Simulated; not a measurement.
Correlation energies from several functionals, in hartree. Species: Rn [Rn]; As [Ar] 3d10 4s2 4p3; Ra2+ [Rn]; Mc [Rn] 5f14 6d10 7s2 7p3. Calculated with a radial shooting solver on a logarithmic mesh with Libxc functionals: non-relativistic Kohn-Sham, exchange-only B88, spin-polarised, spherical densities, point nucleus. Every spin shell is full or empty, so the densities are truly spherical. Functionals are evaluated on that one density, not self-consistently.

PW92: Rn -8.9890; As -2.9252; Ra2+ -9.1239; Mc -12.515
VWN5: Rn -9.0245; As -2.9393; Ra2+ -9.1600; Mc -12.562
Chachiyo: Rn -8.8924; As -2.8803; Ra2+ -9.0279; Mc -12.392
PBE: Rn -5.3203; As -1.5559; Ra2+ -5.3933; Mc -7.6150
PBEsol: Rn -5.9495; As -1.7827; Ra2+ -6.0297; Mc -8.4574
P86: Rn -5.9799; As -1.7706; Ra2+ -6.0605; Mc -8.5129
PW91: Rn -5.7032; As -1.6896; Ra2+ -5.7846; Mc -8.1333
AM05: Rn -8.4785; As -2.7002; Ra2+ -8.6109; Mc -11.882
OP (B88): Rn -4.5769; As -1.4950; Ra2+ -4.6344; Mc -6.3036
revTPSS: Rn -5.3638; As -1.5836; Ra2+ -5.4345; Mc -7.6597
SCAN: Rn -5.3439; As -1.5681; Ra2+ -5.4151; Mc -7.6669
B95: Rn -6.6035; As -1.8571; Ra2+ -6.7262; Mc -9.5371
Tao-Mo: Rn -5.2011; As -1.4839; Ra2+ -5.2759; Mc -7.4816

Cost: 4 timed runs behind this took 0.28 to 0.54 s of wall time each, on one thread (processor not recorded).
